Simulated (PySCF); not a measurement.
# Where the electron goes

Species: C6H6F3O (charge +1).
Structure used (GFN2-xTB), in Å, numbered top down from 1:
```xyz
16
C6H6F3O angstrom
F      3.8156    0.4351   -0.0674
C      2.6531   -0.1217    0.1303
F      2.5292   -0.4468    1.4184
F      2.5860   -1.2659   -0.5528
O      1.6823    0.7445   -0.2579
C      0.3839    0.3831   -0.1476
C     -0.1731   -0.7999    0.3291
C     -1.6251   -0.7392    0.2597
C     -1.9350    0.6316   -0.3237
C     -0.6384    1.2452   -0.5393
H      0.3658   -1.6577    0.7035
H     -2.0739   -0.9033    1.2487
H     -2.0268   -1.5686   -0.3379
H     -2.5645    1.2526    0.3282
H     -2.5129    0.5889   -1.2571
H     -0.4739    2.2311   -0.9458
```

Method: TDDFT PBE0/def2-SVPD, vertical, gas phase, core orbitals frozen in the response (PySCF).

Frontier orbitals with the atoms that hold most of them (Löwdin shares over 4%, at most four atoms; ? is withheld):

```csv
orbital,ε (eV),atoms
LUMO+2,-3.68,"C8 17%, C9 17%, C10 12%, C7 10%"
LUMO+1,-4.69,"C6 35%, C7 16%, C10 15%, O5 10%"
LUMO,?,?
HOMO,-13.69,"O5 29%, C6 18%, C7 15%, C10 14%"
HOMO-1,-15.95,?
HOMO-2,-16.13,"F1 33%, F4 31%, F3 31%"
HOMO-3,-16.27,"C9 23%, C8 18%, H14 8%, H15 8%"
```

Task: Which atoms hold the LUMO, and with what shares?

Result: C10 (bonded to 2 C and H) 32%; C7 (bonded to 2 C and H) 31%; C6 (bonded to 2 C and O) 9%; C9 (bonded to 2 C and 2 H) 5%.

Task: Give the leading atoms of the HOMO-1.

Result: O5 (bonded to 2 C) 40%; F3 (bonded to C) 12%; F4 (bonded to C) 12%; C7 (bonded to 2 C and H) 7%. By element: oxygen 40%, fluorine 24% or more, carbon 7% or more.

Task: What is the LUMO energy, and the HOMO–LUMO gap?

Result: ε(LUMO) = -9.08 eV; the gap is 4.62 eV (0.1696 hartree).

Task: The HOMO–LUMO gap is 4.62 eV. Where does the response calculation put the lowest singlet, and from which orbitals?

Result: S1 is at 4.14 eV (f = 0.094), 0.47 eV below the gap, made of HOMO→LUMO (97%). 

Task: One configuration dominates each of S1, S2 and S4. Which, and how do the shares of the two leading atoms of either orbital change from the occupied to the empty one?

Result: 
- S1 (4.14 eV, f 0.094), HOMO→LUMO (97%): O5 29% → at most 6%, C6 18% → 9%, C10 14% → 32%, C7 15% → 31%
- S2 (5.41 eV, f 0.0023), HOMO-1→LUMO (93%): O5 40% → at most 6%, F3 12% → at most 6%, C10 at most 8% → 32%, C7 7% → 31%
- S4 (6.12 eV, f 0.0064), HOMO-2→LUMO (97%): F1 33% → at most 6%, F4 31% → at most 6%, C10 at most 4% → 32%, C7 at most 4% → 31%

Cost: about 2.1 min of CPU time on one thread; the machine was shared, so the figure is rough.

One conformer stands for the species.
